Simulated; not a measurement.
Molecule: CH₇ClNSi₂, net charge -1, singlet state. It need not be the lowest isomer of its formula. Whether it binds its extra electron was not tested at this geometry. 
Coordinates optimised at B3LYP-D3(BJ)/def2-TZVP:
```
N
Si 1 1.6177
Si 1 1.6462 2 150.19
H 2 1.4947 1 114.61 3 -173.27
H 3 1.5066 1 113.20 2 -166.30
H 3 1.5073 5 103.18 1 126.42
H 3 1.5125 5 102.68 6 106.60
C 2 1.8905 4 106.18 1 131.87
H 8 1.0925 2 110.14 4 170.16
H 8 1.0932 9 108.49 2 122.36
H 8 1.0939 9 108.05 10 117.79
Cl 2 2.1829 4 99.59 1 -123.90
```
Charge -1, spin multiplicity 1.

Basis-set convergence of Hartree-Fock and MP2 correlation energies (hartree) with the program. Valence correlation only, unless marked. No spin-orbit coupling. No relativistic terms. This anion needs diffuse functions, which these sets lack.

```json
[
 {"basis": "cc-pV(D+d)Z", "functions": "132", "E(HF)": "-1133.90494", "E(corr, MP2)": "-0.65823"},
 {"basis": "cc-pV(T+d)Z", "functions": "275", "E(HF)": "-1133.98688", "E(corr, MP2)": "-0.83766"},
 {"basis": "cc-pV(Q+d)Z", "functions": "512", "E(HF)": "___", "E(corr, MP2)": "___"}
]
```

Task: Fill in the missing entries.

Result: 
- cc-pV(Q+d)Z, E(HF): -1134.00569
- cc-pV(Q+d)Z, E(corr, MP2): -0.90422
